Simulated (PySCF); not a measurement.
An unknown gives this computed stick spectrum. Computed with PySCF, TDDFT CAM-B3LYP/def2-SVPD, vertical, gas phase, core orbitals frozen in the response. Geometries: GFN2-xTB, one conformer each.

```csv
state,ν̃ (cm⁻¹),f,"main configurations (H = HOMO, L = LUMO)"
S1,45260,0.0005,"H→L+1 (66%), H→L+5 (12%)"
S2,45760,0.374,H→L (87%)
S3,47730,0.0001,"H→L+3 (27%), H→L+4 (24%), H→L+1 (21%)"
S4,49340,0.0002,H-1→L (84%)
S5,54660,0.031,H→L+2 (80%)
S6,57380,0.0060,"H→L+3 (53%), H→L+5 (20%), H→L+4 (11%)"
S7,58600,0.234,"H-2→L (46%), H-1→L+5 (12%), H-1→L+4 (9%)"
S8,59010,0.0072,"H→L+4 (46%), H→L+5 (33%)"
```

Triplets computed (Tamm–Dancoff): 3.52, 5.31, 5.60 eV.

Question: Which structure fits? All have the formula C6H7FO.
A. `C=C(C)CC(F)=C=O`
B. `FCC1=CCC=CO1`
C. `C#C/C(C)=C(/F)OC`

Answer: C. Its S1, at 5.61 eV, is the highest among the candidates; the nearest of the others has S1 at 5.32 eV. S1 is HOMO→LUMO+1 (66%), HOMO→LUMO+5 (12%). Löwdin shares by element: HOMO carbon 57% or more, oxygen 14% (atoms not listed hold the other 29%); LUMO carbon 73% or more (atoms not listed hold the other 27%). At the same level the other candidates give, for their lowest levels:
- `C=C(C)CC(F)=C=O`: 2.55 eV (f 0.001); 5.45 eV (f 0.018); 6.05 eV (f 0.006); 6.43 eV (f 0.075); 7.04 eV (f 0.034); T1 2.09 eV; HOMO -8.07, LUMO -0.86 eV
- `FCC1=CCC=CO1`: 5.32 eV (f 0.010); 5.98 eV (f 0.008); 6.76 eV (f 0.000); 6.88 eV (f 0.004); 7.07 eV (f 0.030); T1 3.91 eV; HOMO -7.60, LUMO 1.14 eV

Shape of the structure used: `[CH:1]#[C:2]/[C:3]([CH3:4])=[C:5](/[F:6])[O:7][CH3:8]`: C3–C5–O7–C8 180°.

Run times: 3 timed runs behind this (TDDFT CAM-B3LYP/def2-SVPD; inputs of 15 atoms) needed 48 to 62 s of wall time each, on one thread of Arm Neoverse V2. The hosts were shared with other jobs.
